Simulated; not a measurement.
BCl2(NCO) (BCNCl2O), 6 atoms. Hardware: 4 threads of Arm Neoverse V2 on a shared host.

Correlated methods freeze 14 core orbitals.

(1) How many basis functions does each of these runs have, and roughly what does it cost? PBE-D4/def2-TZVPD, charge 0 singlet, energy, from earlier orbitals; PBE0-D4/def2-TZVPD, charge 0 singlet, energy, from earlier orbitals; r2SCAN-D4/def2-TZVP, charge 0 triplet at the geometry of the charge 0 singlet, energy, from earlier orbitals; PBE-QIDH/def2-TZVP, charge 0 singlet, energy, from earlier orbitals; MP2/def2-TZVP, charge 0 singlet, energy, from earlier orbitals; PBE0-D4/def2-TZVP, charge 1 doublet at the geometry of the charge 0 singlet, energy, from earlier orbitals; PBE0-D4/def2-SVP, charge 0 singlet, energy, from earlier orbitals; B3LYP-D4/6-31G, charge 0 singlet, energy; CCSD(T)/def2-TZVPP, charge 0 singlet, energy, from earlier orbitals; PBE-D4/def2-SVP, charge 0 singlet, energy, from earlier orbitals; r2SCAN-D4/def2-TZVP, charge 1 doublet at the geometry of the charge 0 singlet, energy, from earlier orbitals; r2SCANh-D4/def2-TZVP, charge 0 singlet, energy, from earlier orbitals.

Results:

(1) Other jobs shared the machine, so times can vary by a factor of up to 3. A dash marks memory too small to be measured apart from the calling script's.

```
                                                                                                         run  functions  fitting or Cholesky vectors  wall time  peak host memory (GiB)
                                                                    B3LYP-D4/6-31G, charge 0 singlet, energy         62                          740     0.65 s                       –
                                            PBE-D4/def2-SVP, charge 0 singlet, energy, from earlier orbitals         92                         1017     0.65 s                       –
                                           PBE0-D4/def2-SVP, charge 0 singlet, energy, from earlier orbitals         92                          878     0.85 s                       –
                                              MP2/def2-TZVP, charge 0 singlet, energy, from earlier orbitals        198                         1233      1.8 s                       –
                                          PBE-D4/def2-TZVPD, charge 0 singlet, energy, from earlier orbitals        243                         1262      2.2 s                       –
                                         PBE0-D4/def2-TZVPD, charge 0 singlet, energy, from earlier orbitals        243                         1318      3.4 s                    0.66
                                         PBE-QIDH/def2-TZVP, charge 0 singlet, energy, from earlier orbitals        198                         1233      3.6 s                       –
                                       r2SCANh-D4/def2-TZVP, charge 0 singlet, energy, from earlier orbitals        198                         1167      3.9 s                       –
  PBE0-D4/def2-TZVP, charge 1 doublet at the geometry of the charge 0 singlet, energy, from earlier orbitals        198                         1191      5.5 s                    0.66
r2SCAN-D4/def2-TZVP, charge 0 triplet at the geometry of the charge 0 singlet, energy, from earlier orbitals        198                         1167      7.5 s                       –
r2SCAN-D4/def2-TZVP, charge 1 doublet at the geometry of the charge 0 singlet, energy, from earlier orbitals        198                         1167      7.5 s                       –
                                         CCSD(T)/def2-TZVPP, charge 0 singlet, energy, from earlier orbitals        208                         1303       74 s                     2.8
```
